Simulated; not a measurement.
nido-7,8,9,10-C4B7H11 (C₄H₁₁B₇). The state is a singlet with charge 0. Geometry PBE-D4/def2-SVP, basis def2-TZVP.

```json
{"run": "A", "HOMO (eV)": "-7.01", "LUMO (eV)": "-0.21"}
{"run": "B", "HOMO (eV)": "-7.48", "LUMO (eV)": "0.08"}
{"run": "C", "HOMO (eV)": "-7.59", "LUMO (eV)": "0.27"}
{"run": "D", "HOMO (eV)": "-6.46", "LUMO (eV)": "-0.78"}
{"run": "E", "HOMO (eV)": "-6.62", "LUMO (eV)": "-0.54"}
```

Q: The runs used PBE, PBE0, r2SCAN, r2SCAN0, r2SCANh. Estimate which is which.

A: A r2SCANh (10 % exact exchange); B PBE0 (25 % exact exchange); C r2SCAN0 (25 % exact exchange); D PBE (0 % exact exchange); E r2SCAN (0 % exact exchange). Exact exchange lowers occupied and raises empty levels; among semilocal functionals meta-GGAs tend to open the gap a little, and such runs are hard to tell apart. The gap grows from 5.68 eV (PBE) to 7.86 eV (r2SCAN0).

Timing: 5 timed runs behind this (inputs of 22 atoms) took 7.5 to 23 s of wall time each (median 12 s), on 4 threads of Intel Xeon at 2.8 GHz. Of these: PBE-D4/def2-TZVP single point, 7.5 s. The hosts were shared, and the program was a development build.
